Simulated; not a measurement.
Relaxation of CH5B2Cl (9 atoms, charge 0, multiplicity 1), to a largest force component of 0.015 eV/Å in at most 40 steps.

Computed with RKS B3LYP-D4/def2-SVP.

```xyz
9
Properties=species:S:1:pos:R:3
B -0.324 1.363 -0.614
B -0.300 -0.240 -0.431
C -1.038 -1.138 -1.475
Cl 0.488 -1.003 1.001
H -0.959 1.861 -1.559
H 0.161 2.138 0.148
H -1.007 -2.213 -1.209
H -2.183 -0.846 -1.507
H -0.635 -0.988 -2.541
```

Question: Where does it end, and by what steps?

Answer: It converged. After 19 steps the energy has fallen by 0.668 eV; H5 moved furthest, 1.19 Å.

```
step  energy less start (eV)  largest force component (eV/Å)  accepted
   0                  0.0000                           2.670       yes
   1                 -0.2855                           1.015       yes
   2                 -0.3112                           0.398       yes
   3                 -0.3111                           0.465        no
   4                 -0.3290                           0.081       yes
   5                 -0.3412                           0.202       yes
   6                 -0.3519                           0.238       yes
   7                 -0.3678                           0.267       yes
   8                 -0.3904                           0.282       yes
   9                 -0.4205                           0.323       yes
  10                 -0.4577                           0.348       yes
  11                 -0.4999                           0.340       yes
  12                 -0.5758                           0.253       yes
  13                 -0.6312                           0.143       yes
  14                 -0.6614                           0.084       yes
  15                 -0.6641                           0.191       yes
  16                 -0.6580                           0.458        no
  17                 -0.6675                           0.037       yes
  18                 -0.6678                           0.026       yes
  19                 -0.6679                           0.013       yes
```

```xyz
9
Properties=species:S:1:pos:R:3
B -0.303 1.458 -0.608
B -0.542 -0.190 -0.492
C -0.937 -1.252 -1.569
Cl -0.349 -0.714 1.212
H -1.210 2.246 -0.461
H 0.799 1.928 -0.772
H -0.582 -2.267 -1.331
H -2.045 -1.296 -1.576
H -0.629 -0.978 -2.590
```

Whether the end is a true minimum wasn't checked by a vibrational analysis.

Time of the run: 59 s on 1 thread of Arm Neoverse V2, with other jobs on the host, peak memory 0.16 GiB.
